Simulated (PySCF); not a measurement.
Caution: the highest occupied level lies above zero, a sign of self-interaction error and of too few diffuse functions.

CH2N, SMILES `C=[N-]` (charge -1, multiplicity 1)

Computed with B3LYP-D3(BJ)/def2-TZVPD in PySCF.

| Property | Result |
|---|---|
| HOMO | 1.85 eV |
| vertical detachment energy (Delta-SCF) | 0.55 eV |
| total energy | -94.0409 Ha |
| cost | roughly 20 core-seconds |

Bonded distances (Å): C1–N2 1.236, C1–H3 1.151, C1–H4 1.151. Bond angles (°): N2–C1–H3 126.1, N2–C1–H4 126.1, H3–C1–H4 107.7.
Charge -1, spin multiplicity 1.
